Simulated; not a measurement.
What each rung costs, and what it gives

Saddle point of C$_{2}$H$_{7}$ClSi, singlet (C₂H₇ClSi (CC[SiH2]Cl) → SiH₃Cl ([SiH3][Cl]) + C₂H₄ (C=C); bonds formed: Si1–H4; bonds broken: Si1–C2, C3–H4), PBE0-D4/def2-TZVP structure:

| atom | x (Å) | y (Å) | z (Å) |
| --- | --- | --- | --- |
| Si1 | -0.6404 | 0.9382 | 0.0232 |
| C2 | 1.1243 | -0.2661 | -0.2637 |
| C3 | 0.1795 | -1.2138 | 0.1471 |
| H4 | -1.2220 | -0.4897 | 0.4130 |
| H5 | -0.8673 | 0.6772 | -1.4129 |
| H6 | -0.1033 | 1.1302 | 1.3858 |
| Cl7 | -1.6377 | 2.8134 | -0.0085 |
| H8 | 1.8721 | 0.0716 | 0.4410 |
| H9 | 1.3945 | -0.2110 | -1.3095 |
| H10 | 0.1889 | -1.5840 | 1.1665 |
| H11 | -0.2884 | -1.8661 | -0.5821 |

Barriers are electronic and count from the start structure reached by relaxing down the imaginary mode.

Program: an electronic-structure code. Basis: as named in each row. Cores are frozen in the correlated methods. B3LYP uses VWN-RPA correlation. Extrapolation: Hartree–Fock as exp(−7.88 √X), correlation as X^−2.97.

Times are rough, for one single point on 4 threads of a shared host (Arm Neoverse V2).

The estimate by CCSD(T) at an estimated basis limit (MP2 extrapolated from triple and quadruple zeta, plus CCSD(T) − MP2 in triple zeta) is 74.65 kcal/mol.

| method | basis | time (s) | barrier (kcal/mol) | method less estimate |
| --- | --- | --- | --- | --- |
| HF | STO-3G | under 1 | 143.32 | 68.67 |
| PBE-D4 | STO-3G | under 1 | 99.23 | 24.58 |
| SPW92 | def2-SVP | under 1 | 64.48 | -10.17 |
| B3LYP-D4 | 6-31G | under 1 | 78.02 | 3.37 |
| PBE-D4 | def2-SVP | under 1 | 67.20 | -7.44 |
| PBE0-D4 | def2-SVP | under 1 | 73.37 | -1.28 |
| SPW92 | def2-TZVPP | 1 | 61.71 | -12.94 |
| PBE-D4 | def2-TZVPP | 2 | 64.65 | -10.00 |
| BLYP-D4 | def2-TZVPP | 2 | 67.99 | -6.65 |
| B3LYP-D4 | def2-TZVPP | 2 | 72.77 | -1.88 |
| BHLYP-D4 | def2-TZVPP | 2 | 79.82 | 5.17 |
| PBE0-D4 | def2-TZVPP | 2 | 70.80 | -3.85 |
| CCSD(T) | def2-SVP | 3 | 79.65 | 5.00 |
| CAM-B3LYP-D4 | def2-TZVPP | 3 | 76.27 | 1.62 |
| wB97M-V | def2-SVP | 3 | 76.16 | 1.51 |
| r2SCAN-D4 | def2-TZVPP | 4 | 68.71 | -5.94 |
| r2SCAN0-D4 | def2-TZVPP | 4 | 72.89 | -1.76 |
| RPA on PBE | def2-TZVPP | 4 | 73.90 | -0.75 |
| B2PLYP | def2-TZVPP | 4 | 74.26 | -0.39 |
| PBE-QIDH | def2-TZVPP | 5 | 75.17 | 0.52 |
| wB97X-V | def2-TZVPP | 6 | 76.24 | 1.59 |
| wB97M-V | def2-TZVPP | 7 | 73.39 | -1.26 |
| B97M-V | def2-TZVPP | 8 | 70.99 | -3.66 |
| MP2 | def2-QZVPP | 18 | 75.08 | 0.43 |
| CCSD(T) | def2-TZVPP | 86 | 74.80 | 0.15 |

All methods are single points on the PBE0-D4 structures.

No T1 diagnostic of these runs exceeds 0.015.

Labels in which every atom is bracketed show which atoms are joined, not bond orders.
